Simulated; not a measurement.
Born–Oppenheimer molecular dynamics of CH5AlCl2 (9 atoms, charge 0, multiplicity 1). It starts at the highest image of a converged band. Of that band: Neighbouring images differ by up to 2.2 eV, so the band resolves the path poorly. A vibrational analysis at the climbing image gives one clearly imaginary mode, 1841i cm⁻¹: a first-order saddle point.

Method: RHF/def2-SVP.

```yaml
ensemble: NVE (velocity Verlet)
time_step: 0.5 fs
steps_asked: 200
starting_velocities_drawn_for: 100 K
seed: 10022
```

First frame:

```xyz
9
Properties=species:S:1:pos:R:3
Al -0.061 -0.384 0.102
C -0.051 -0.071 2.186
H -1.049 0.028 2.616
H 0.613 -0.547 2.912
H 0.362 0.932 2.025
Cl 1.772 0.114 -0.795
Cl -1.890 0.172 -0.765
H -0.076 -2.031 0.613
H -0.047 -1.357 1.422
```

Task: What does the run give?

Result: The run went to its last step.

```yaml
steps_done: 200
time_covered: 100 fs
mean_temperature_over_the_second_half: 1882 K
spread_of_the_potential_energy_over_the_second_half: 25.0 meV per atom
mean_potential_energy_of_the_second_half_above_the_start: -179.3 meV per atom
```

The conserved energy stayed within 1.1 meV per atom of its start (net change -0.081 meV per atom), so the integration is sound. The kinetic energy rose, since the run started high on the potential surface and went downhill. It ends in pieces (AlCl2H + CH4), so much of that is their flight and rotation, not heat. A run of 0.1 ps of so small a system gives no equilibrium averages. The orbitals stay closed-shell, which can raise the energy where a bond breaks towards radicals; this wasn't checked here.

Task: What happens to the structure?

Result: Between its relaxed ends the band would form Al1–H8, C2–H9 and break Al1–C2, H8–H9. These pairs go: Al1–H8 1.72 → 1.54 Å, C2–H9 1.50 → 1.06 Å, Al1–C2 2.11 → 5.46 Å, H8–H9 1.05 → 7.59 Å. In the last frame they stand as after the step (other bonds may differ from the relaxed reactants and products). Also parted: Al1–H9 1.64 → 6.21 Å. It ends as AlCl2H + CH4. Pairs count as bonded within 1.25 times the sum of covalent radii (0.12 Å more for H–H). This is one draw of velocities; another would differ in detail.

Task: How do temperature and energy run in time?

Result: 
```tsv
time (fs)	T (K)	potential energy less start (eV)	conserved less start (meV/atom)
0	100	0.000	0.00
3	86	0.013	0.02
6	119	-0.017	0.06
9	483	-0.346	0.11
12	735	-0.579	-0.45
15	1344	-1.134	-0.96
18	981	-0.796	0.16
21	1580	-1.342	-0.34
24	1304	-1.083	0.72
27	1778	-1.521	-0.36
30	1546	-1.306	0.17
33	2237	-1.943	-0.99
36	2278	-1.978	-0.81
39	2000	-1.719	0.01
42	2127	-1.835	-0.11
45	1982	-1.700	0.34
48	2148	-1.858	-0.49
51	1545	-1.306	0.17
54	1930	-1.664	-0.85
57	1707	-1.458	-0.40
60	1724	-1.471	-0.14
63	1794	-1.532	0.02
66	2028	-1.745	-0.03
69	2405	-2.091	-0.60
72	1946	-1.669	0.11
75	2332	-2.026	-0.66
78	2144	-1.851	-0.17
81	2111	-1.823	-0.36
84	1668	-1.418	0.09
87	1713	-1.462	-0.30
90	1729	-1.477	-0.35
93	1550	-1.312	0.00
96	1824	-1.564	-0.42
99	1830	-1.566	-0.08
```

The run took 4.1 min on 1 thread of Arm Neoverse V2, with other jobs on the host, peak memory 0.17 GiB.
